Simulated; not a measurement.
Species: difluoro(methoxy)borane, CH3BF2O (charge 0, singlet). 
Coordinates optimised at B3LYP-D3(BJ)/def2-TZVP:
```xyz
8

B      0.5203     0.0419    -0.1057
F      0.6107    -1.2756    -0.2944
F      1.6246     0.7613    -0.2492
O     -0.6252     0.6558     0.2181
C     -1.8617    -0.0378     0.3927
H     -2.2224     0.1546     1.4024
H     -2.5803     0.3556    -0.3254
H     -1.7443    -1.1109     0.2434
```
Charge 0, spin multiplicity 1.

Wanted: atomisation energy (electronic, to ground-state atoms), in kJ/mol. Valence correlation only, unless marked. Open shells are spin-unrestricted. No spin-orbit coupling. Non-relativistic. The coupled-cluster limit lacks core correlation, which all-electron functionals hold. CBS marks a two-point X^-3 extrapolation of the correlation energy; Hartree-Fock from the larger set. [CCSD(T)-MP2]/basis is that difference in the basis named.

```
level                                                     program  atomisation energy (kJ/mol)  minus last row  rough core time
-------------------------------------------------  --------------  ---------------------------  --------------  ---------------
HF/aug-cc-pVDZ                                            unnamed                       2560.5          -952.1                -
BLYP-D3(BJ)/def2-TZVPD                            unnamed + dftd3                       3510.0            -2.6       under 20 s
BLYP-D4/def2-TZVPD                                unnamed + dftd4                       3513.5             0.9       under 20 s
BLYP/def2-TZVPD                                           unnamed                       3488.9           -23.7       under 20 s
PBE0/def2-TZVPD                                           unnamed                       3498.1           -14.5       under 20 s
r2SCAN0-D4/def2-TZVPD                             unnamed + dftd4                       3453.4           -59.2       under 20 s
MP2/6-31G*                                                unnamed                       3394.4          -118.2                -
SCS-MP2/cc-pVQZ                                           unnamed                       3545.3            32.7                -
RI-MP2/CBS(cc-pVTZ,cc-pVQZ)+[CCSD(T)-MP2]/cc-pVTZ         unnamed                       3514.9             2.3          2.7 min
CCSD(T)/CBS(cc-pVTZ,cc-pVQZ)                              unnamed                       3512.6             0.0                -
```

Core times are rough, on shared machines, summed over the molecules involved; a dash marks a level read off another run, or run on other hardware, by another program or under a memory cap.
